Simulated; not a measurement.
Lv I, configuration [Rn] 5f14 6d10 7s2 7p4 (a chosen configuration; the ground configuration is not known).

Calculated with a radial shooting solver on a logarithmic mesh with Libxc functionals: non-relativistic Kohn-Sham, exchange-only LDA, spin-polarised, spherical densities, point nucleus; open shells are filled with parallel spins first (spin-orbit coupling, left out, can overturn this in heavy ions); relativity is left out, which matters for an element this heavy.

Energy parts (eV):
total: -1209999.02
kinetic: 1209999.02
electron-nucleus: -2865474.12
Hartree: 462027.67
exchange: -16551.59

Orbitals (lengths in bohr, moments of r in powers of bohr; r(max) is where P^2 peaks):
orbital  occ.  eigenvalue (eV)       <r^4>   <1/r>      <r>    r(max)
1s up       1        -162486.3   1.288e-07   115.4  0.01302  0.008653
1s down     1        -162486.3   1.288e-07   115.4  0.01302  0.008653
2s up       1        -29560.98  0.00001943   27.63  0.05404   0.04653
2s down     1        -29560.97  0.00001943   27.63  0.05404   0.04653
2p up       3        -28819.36  0.00001188   27.69  0.04545   0.03590
2p down     3        -28819.35  0.00001188   27.69  0.04545   0.03590
3s up       1        -8074.251   0.0005822   11.10   0.1322    0.1240
3s down     1        -8074.242   0.0005822   11.10   0.1322    0.1240
3p up       3        -7691.407   0.0004935   11.08   0.1247    0.1157
3p down     3        -7691.396   0.0004935   11.08   0.1247    0.1157
3d up       5        -6973.105   0.0003006   11.06   0.1071   0.08927
3d down     5        -6973.095   0.0003006   11.06   0.1071   0.08927
4s up       1        -2336.449    0.009587   5.256   0.2715    0.2628
4s down     1        -2336.435    0.009587   5.256   0.2715    0.2628
4p up       3        -2145.506    0.009412   5.195   0.2681    0.2581
4p down     3        -2145.491    0.009412   5.195   0.2681    0.2581
4d up       5        -1785.299    0.008747   5.079   0.2587    0.2438
4d down     5        -1785.285    0.008747   5.079   0.2587    0.2438
4f up       7        -1276.344    0.006801   4.912   0.2367    0.1985
4f down     7        -1276.331    0.006801   4.912   0.2367    0.1985
5s up       1        -602.1248      0.1297   2.630   0.5248    0.5095
5s down     1        -602.0980      0.1297   2.630   0.5248    0.5095
5p up       3        -516.7321      0.1432   2.552   0.5352    0.5158
5p down     3        -516.7038      0.1432   2.552   0.5352    0.5158
5d up       5        -360.3130      0.1796   2.387   0.5591    0.5284
5d down     5        -360.2816      0.1796   2.387   0.5591    0.5284
5f up       7        -156.5530      0.3021   2.086   0.6165    0.5513
5f down     7        -156.5143      0.3020   2.087   0.6165    0.5512
6s up       1        -112.6460       2.187   1.239    1.063     1.001
6s down     1        -112.5634       2.181   1.239    1.062     1.001
6p up       3         -82.2439       2.939   1.151    1.136     1.053
6p down     3         -82.1432       2.920   1.152    1.134     1.053
6d up       5         -32.5501       6.948  0.9440    1.369     1.202
6d down     5         -32.3221       6.745  0.9480    1.362     1.201
7s up       1         -11.3612       85.75  0.4828    2.596     2.276
7s down     1         -10.1659       85.63  0.4875    2.582     2.253
7p up       3          -5.1157       210.3  0.3943    3.167     2.655
7p down     1          -3.8641       243.6  0.3908    3.225     2.638

The highest occupied level is 7p down at -3.864 eV. The electron density at the nucleus is 1.134e+06 e/bohr^3. The spin density at the nucleus is -1.598 e/bohr^3 (1s -0.049, 2s 0.007, 3s 0.009, 4s -0.004, 5s -0.020, 6s -0.130, 7s -1.411). Virial ratio -V/T = 2.00000. Spin moment in Bohr magnetons: 2. The density falls to 0.001 e/bohr^3 at r = 5.10 bohr.

The run behind this took 0.22 s on one thread (processor not recorded).
